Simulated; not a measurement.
Reaction (redistribution): `CN(C)[Si]N` + `C[CH2][Ge][F]` → `CC[Si]N` + `C[N](C)[Ge][F]`

Isolated molecules relaxed with PBE0-D4/def2-TZVP; ΔE leaves out vibrations. CCSD(T)/CBS adds triple-zeta CCSD(T) − MP2 to the extrapolated MP2 energy (def2 sets, frozen cores). DFT in def2-TZVPP. B3LYP here is the variant with VWN-RPA as its local correlation; programs differ in this. For Ge outer-core shells are correlated without core-valence functions, which leaves a few kJ/mol of doubt a bond. Scalar relativity is left out up to krypton. Each species was taken in one conformer, which may not be the lowest.

Is it downhill or uphill in electronic energy at CCSD(T)/CBS, and by how much? (An estimate is asked.)

The program gave: Downhill: ΔE = -0.09 eV.

What do these levels give: revPBE-D4, B3LYP-D4, r2SCAN, B3LYP, CAM-B3LYP, RPA@PBE/def2-TZVPP, CCSD/def2-SVP, SCS-MP2/def2-TZVPP, CCSD/def2-TZVPP, HF/def2-QZVPP, MP2/CBS(def2), CCSD/CBS(def2)? (Best estimate.)

The calculation gave: revPBE-D4 -0.12, B3LYP-D4 -0.09, r2SCAN -0.13, B3LYP -0.08, CAM-B3LYP -0.06, RPA@PBE/def2-TZVPP -0.11, CCSD/def2-SVP -0.18, SCS-MP2/def2-TZVPP -0.09, CCSD/def2-TZVPP -0.06, HF/def2-QZVPP 0.04, MP2/CBS(def2) -0.10, CCSD/CBS(def2) -0.05 eV.

Largest T1 diagnostic among the species: 0.015.

Leaving LDA and LC-ωPBE aside and taking each functional with its dispersion term where it has one, the values, not all of them listed here, spread over 0.09 eV, from r2SCAN-D4 to BHLYP-D4. LDA lies −0.03 eV from PBE without D4. At CCSD(T), def2-SVP lies −0.13 eV from the extrapolated value and def2-TZVPP −0.01 eV. From r2SCAN to r2SCAN0 (25 % exact exchange), in def2-TZVPP and without D4, ΔE moves by +0.05 eV.

Wall times of runs on species here (9 to 13 atoms): revPBE-D4/def2-TZVPP single point (4 runs), 1.6 to 3.4 s each; PBE0-D4/def2-TZVPP single point (4 runs), 2.3 to 4.4 s each; CCSD(T)/def2-SVP single point (4 runs), 4.9 to 9 s each; PBE0-D4/def2-TZVP vibrational analysis (4 runs), 1.7 to 4.2 min each. They ran on 2 to 4 threads of Arm Neoverse V1 or Intel Xeon 6975P-C (where recorded). Some hosts were shared with other jobs. The program was a development build.
